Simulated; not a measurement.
Reactions of CH$_{8}$BNSi, SMILES `CNB[SiH3]`.

Gas-phase electronic energies from the program, PBE0-D4/def2-TZVP geometries. CCSD(T)/CBS adds triple-zeta CCSD(T) − MP2 to the extrapolated MP2 energy (def2 sets, frozen cores). This one scheme is used for every species. Each species was taken in one conformer, which may not be the lowest.

Problem. Order these by ΔE at CCSD(T)/CBS, lowest first. (Estimate.)
A. `CNB[SiH3]` + `C=NC=O` → `O=C/N=C\[SiH3]` + `BNC`
B. `CNB[SiH3]` + `[OH][Al]([O][SiH3])[O][SiH3]` → `[SiH3][O][Al]([O][SiH3])[O][SiH3]` + `BNC`
C. `CNB[SiH3]` + `OCO` → `OCOB[SiH3]` + CH₃NH₂

Solution. B (-121.4 kJ/mol), A (-2.7 kJ/mol), C (+28.2 kJ/mol).

Largest T1 diagnostic: 0.017, for `O=C/N=C\[SiH3]`.

Wall times of runs on species here: PBE0-D4/def2-TZVP vibrational analysis (8 runs), 25 s to 3.5 min each. They ran on 2 to 8 threads of various AMD EPYC and Arm Neoverse processors (where recorded), plus one NVIDIA H100 GPU for one of the runs. Some shared hosts and GPUs; development build.
